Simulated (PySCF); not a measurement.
# ²⁹Si chemical shifts

All values are calculated (PySCF 2.14): coordinates at the GFN2-xTB level, shielding tensors at PBE0/pcSseg-1 (GIAO). No solvent model, non-relativistic, rapidly exchanging positions averaged, one conformer.

Shieldings were converted by a linear fit to measured shifts: ²⁹Si: δ = 279.94 − 0.822σ (rms 8.9 ppm, 72 shifts, 25.8 ppm with the 6 outliers that the fit left out vs TMS, solution or neat liquid). A few per cent of atoms miss by over 2 rms, more outside the fitted compound classes.

Q: Give the ²⁹Si shifts of `CC(C)[Si@H](N)[SiH2]Cl`, `CN[Si@@H]1C[Si@@H](Cl)CN1C`, `C#C[C@@H]1[SiH2]C[SiH2][C@@H](C)[SiH2]1`, `C#C[SiH2][SiH2][SiH2]C1CCC1`, `FC(F)[C@@H](Cl)[C@@H](Cl)[C@H]1C[SiH2]1`.

A: 
| compound | environment | δ (ppm) |
| --- | --- | --- |
| [CH3:1][CH:2]([CH3:3])[Si@H:4]([NH2:5])[SiH2:6][Cl:7] | Si4: silicon bonded to C, N, Si, H | -25.4 |
| [CH3:1][CH:2]([CH3:3])[Si@H:4]([NH2:5])[SiH2:6][Cl:7] | Si6: silicon bonded to Cl, Si, 2 H | -35.3 |
| [CH3:1][NH:2][Si@@H:3]1[CH2:4][Si@@H:5]([Cl:6])[CH2:7][N:8]1[CH3:9] | Si5: silicon bonded to 2 C, Cl, H, in a 5-membered ring | 2.5 |
| [CH3:1][NH:2][Si@@H:3]1[CH2:4][Si@@H:5]([Cl:6])[CH2:7][N:8]1[CH3:9] | Si3: silicon bonded to C, 2 N, H, in a 5-membered ring | -14.4 |
| [CH:1]#[C:2][C@@H:3]1[SiH2:4][CH2:5][SiH2:6][C@@H:7]([CH3:8])[SiH2:9]1 | Si9: silicon bonded to 2 C, 2 H, in a 6-membered ring | -31.1 |
| [CH:1]#[C:2][C@@H:3]1[SiH2:4][CH2:5][SiH2:6][C@@H:7]([CH3:8])[SiH2:9]1 | Si6: silicon bonded to 2 C, 2 H, in a 6-membered ring | -34.6 |
| [CH:1]#[C:2][C@@H:3]1[SiH2:4][CH2:5][SiH2:6][C@@H:7]([CH3:8])[SiH2:9]1 | Si4: silicon bonded to 2 C, 2 H, in a 6-membered ring | -37.8 |
| [CH:1]#[C:2][SiH2:3][SiH2:4][SiH2:5][CH:6]1[CH2:7][CH2:8][CH2:9]1 | Si5: silicon bonded to C, Si, 2 H | -59.6 |
| [CH:1]#[C:2][SiH2:3][SiH2:4][SiH2:5][CH:6]1[CH2:7][CH2:8][CH2:9]1 | Si3: silicon bonded to C, Si, 2 H | -88.0 |
| [CH:1]#[C:2][SiH2:3][SiH2:4][SiH2:5][CH:6]1[CH2:7][CH2:8][CH2:9]1 | Si4: silicon bonded to 2 Si, 2 H | -113.8 |
| FC(F)[C@@H](Cl)[C@@H](Cl)[C@H]1C[SiH2]1 | silicon bonded to 2 C, 2 H, in a 3-membered ring | -127.5 |

Timing: 5 timed runs behind this (PBE0/pcSseg-1 NMR shielding; inputs of 18 to 23 atoms) needed 35 s to 2.2 min of wall time each (median 81 s), on one thread of various Arm Neoverse processors. The hosts were shared with other jobs.
